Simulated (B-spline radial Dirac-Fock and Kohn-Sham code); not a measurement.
Auger decay of the 3d5/2 hole in Es⁷⁺

System: Es⁷⁺, 1s2 2s2 2p6 3s2 3p6 3d10 4s2 4p6 4d10 4f14 5s2 5p6 5d10 5f6 6s2 6p6.

Input file task.json (cfg lists n, l and occupation; rrms is the nuclear radius in fm):

```json
{"items": [{
  "Z": 99,
  "q": 7,
  "cfg": [[1, 0, 2], [2, 0, 2], [2, 1, 6], [3, 0, 2], [3, 1, 6], [3, 2, 10], [4, 0, 2], [4, 1, 6], [4, 2, 10], [4, 3, 14], [5, 0, 2], [5, 1, 6], [5, 2, 10], [5, 3, 6], [6, 0, 2], [6, 1, 6]],
  "A": 252,
  "rrms": 5.8505,
  "do": ["binding", "quiet", "decay"],
  "holes": ["K", "L1", "L2", "L3", "M1", "M2", "M3", "M4", "M5", "N1", "N2", "N3", "N4", "N5", "N6", "N7"]
}]}
```

Run with: `python xray_run.py task.json out`

Calculated with a radial finite-basis atomic code, using independent-particle radiative and Coulomb Auger rates from relativistic LDA hole-state orbitals, with Dirac-Fock energies. Kinetic energies are configuration averages from the vacuum level; the two-hole energies are estimated from single-hole states.

```
transition  kinetic energy (eV)  width (meV)  share (%)
   M5-N1N5               1342.3          130        3.1
   M5-N2N5               1535.8          130        3.1
   M5-N3N5               1895.5          182        4.3
   M5-N4N5               2198.0          266        6.3
   M5-N5N5               2262.5          290        6.9
   M5-N4N7               2619.6          165        3.9
   M5-N5N6               2666.6          258        6.1
   M5-N5N7               2686.2          419        9.9
   M5-N6N7               3087.3          755       17.8
   M5-N7N7               3105.5          513       12.1
```

The listed channels hold 73 % of the non-radiative rate. Summed by principal shells, of 4.24 eV in all: MNN 80.0 %, MNO 17.9 %, MOO 1.1 %, MNP 0.9 %.
